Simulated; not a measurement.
Species: Pr I. Configuration: [Kr] 4d10 4f3 5s2 5p4 6s2 6p2 (not the ground configuration). Calculated with a radial shooting solver on a logarithmic mesh with Libxc functionals: Dirac Kohn-Sham, PBEsol, spin-unpolarised, spherical densities, point nucleus; open shells fill j = l - 1/2 first.

Spin-orbit splittings of the eigenvalues, e(l+1/2) - e(l-1/2), with zeta = 2 splitting/(2l+1) and mean radii in bohr:

| shell | occ. | splitting (eV) | zeta (eV) | <r> j=l-1/2 | <r> j=l+1/2 |
|---|---|---|---|---|---|
| 2p | 6 | 482.0 | 321.3 | 0.08606 | 0.09237 |
| 3p | 6 | 95.48 | 63.65 | 0.2618 | 0.2741 |
| 3d | 10 | 20.59 | 8.236 | 0.2452 | 0.2491 |
| 4p | 6 | 20.57 | 13.71 | 0.6407 | 0.6687 |
| 4d | 10 | 3.606 | 1.442 | 0.7221 | 0.7321 |
| 4f | 3 | 0.3711 | 0.1060 | 1.058 | 1.069 |
| 5p | 4 | 3.107 | 2.072 | 1.640 | 1.717 |
| 6p | 2 | 0.3479 | 0.2320 | 4.602 | 4.819 |

Run time: the calculation behind this took 0.23 s on one thread (processor not recorded).
